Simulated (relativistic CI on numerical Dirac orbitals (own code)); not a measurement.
Inner-shell lines of Gd XLIII

Calculated at this level of theory: Dirac-Coulomb-Breit CI, orbitals from a KLI potential per configuration, a model potential for QED, unscaled Slater integrals (own radial code, finite nucleus).

CI space (outside the closed core 1s2 2p6 3s2 3p6): 2s2.3d4, 2s.3d4.4p. Levels of other configurations are missing.

The table holds the strongest lines. The upper levels have an inner-shell vacancy. Auger decay, open to those above the ionisation limit, is not computed, and radiative decays to configurations outside the model are missing too. Absolute energies can be off by a few tenths of a per cent, so close lines can change order. LS names give the leading component, which can be well under half, for lower levels too. Brackets number the levels in order of energy.

```csv
E (eV),Upper,Lower,A (s⁻¹),gA (s⁻¹)
8766.7,2s.3d4.4p 3G°_5 [42],2s2.3d4 3F_4 [3],4.96e+13,5.45e+14
8766.8,2s.3d4.4p 5I°_5 [56],2s2.3d4 5D_4 [7],4.02e+13,4.42e+14
8767.8,2s.3d4.4p 5I°_6 [63],2s2.3d4 3H_5 [10],4.19e+13,5.44e+14
8769.5,2s.3d4.4p 3I°_7 [67],2s2.3d4 3H_6 [11],5.16e+13,7.75e+14
8770.5,2s.3d4.4p 3H°_6 [130],2s2.3d4 3G_5 [21],4.15e+13,5.39e+14
8770.9,2s.3d4.4p 3H°_5 [74],2s2.3d4 3G_4 [13],3.71e+13,4.09e+14
8773.3,2s.3d4.4p 3I°_7 [136],2s2.3d4 1I_6 [22],5.06e+13,7.60e+14
8775.9,2s.3d4.4p 3H°_5 [201],2s2.3d4 1G_4 [30],4.68e+13,5.15e+14
8777.1,2s.3d4.4p 3H°_5 [259],2s2.3d4 3F_4 [32],4.54e+13,5.00e+14
8783.7,2s.3d4.4p 3H°_5 [89],2s2.3d4 3H_6 [11],3.74e+13,4.11e+14
8828.2,2s.3d4.4p 3I°_7 [183],2s2.3d4 3H_6 [11],2.62e+13,3.94e+14
8829.2,2s.3d4.4p 3F°_4 [111],2s2.3d4 3F_4 [3],4.73e+13,4.26e+14
8829.8,2s.3d4.4p 3H°_5 [179],2s2.3d4 3H_5 [10],4.36e+13,4.80e+14
8829.9,2s.3d4.4p 3G°_4 [180],2s2.3d4 3H_5 [10],4.81e+13,4.33e+14
8830.7,2s.3d4.4p 3I°_7 [287],2s2.3d4 1I_6 [22],3.32e+13,4.98e+14
8831.0,2s.3d4.4p 3H°_6 [190],2s2.3d4 3H_6 [11],5.32e+13,6.92e+14
8831.6,2s.3d4.4p 3G°_3 [114],2s2.3d4 3F_4 [3],6.59e+13,4.61e+14
8832.4,2s.3d4.4p 3G°_5 [194],2s2.3d4 3H_6 [11],6.78e+13,7.45e+14
8833.7,2s.3d4.4p 3H°_6 [296],2s2.3d4 1I_6 [22],5.57e+13,7.24e+14
8836.0,2s.3d4.4p 3F°_4 [379],2s2.3d4 3F_4 [32],5.10e+13,4.59e+14
8836.4,2s.3d4.4p 3G°_5 [302],2s2.3d4 1I_6 [22],6.01e+13,6.61e+14
8836.7,2s.3d4.4p 3G°_5 [355],2s2.3d4 1G_4 [30],4.40e+13,4.83e+14
8836.7,2s.3d4.4p 3I°_5 [118],2s2.3d4 3F_4 [3],4.45e+13,4.89e+14
8837.0,2s.3d4.4p 3D°_3 [380],2s2.3d4 3F_4 [32],6.59e+13,4.61e+14
8838.6,2s.3d4.4p 3H°_5 [239],2s2.3d4 3G_4 [13],5.40e+13,5.94e+14
8839.9,2s.3d4.4p 3F°_4 [358],2s2.3d4 3F_3 [28],4.78e+13,4.30e+14
8840.6,2s.3d4.4p 3I°_7 [224],2s2.3d4 3H_6 [11],6.03e+13,9.04e+14
8841.3,2s.3d4.4p 3H°_6 [217],2s2.3d4 3H_5 [10],4.23e+13,5.51e+14
8842.5,2s.3d4.4p 5F°_5 [305],2s2.3d4 1G_4 [18],4.75e+13,5.23e+14
8842.7,2s.3d4.4p 3H°_6 [318],2s2.3d4 3G_5 [21],4.21e+13,5.47e+14
8843.2,2s.3d4.4p 3F°_4 [340],2s2.3d4 1F_3 [26],4.41e+13,3.96e+14
8843.3,2s.3d4.4p 3G°_5 [367],2s2.3d4 1G_4 [30],4.47e+13,4.92e+14
8844.7,2s.3d4.4p 3I°_7 [325],2s2.3d4 1I_6 [22],5.82e+13,8.73e+14
8846.6,2s.3d4.4p 3G°_5 [329],2s2.3d4 3G_5 [21],3.90e+13,4.29e+14
8846.8,2s.3d4.4p 3G°_5 [381],2s2.3d4 3F_4 [32],5.41e+13,5.95e+14
```

Timing: the calculation behind this took 0.94 s on one thread (processor not recorded).
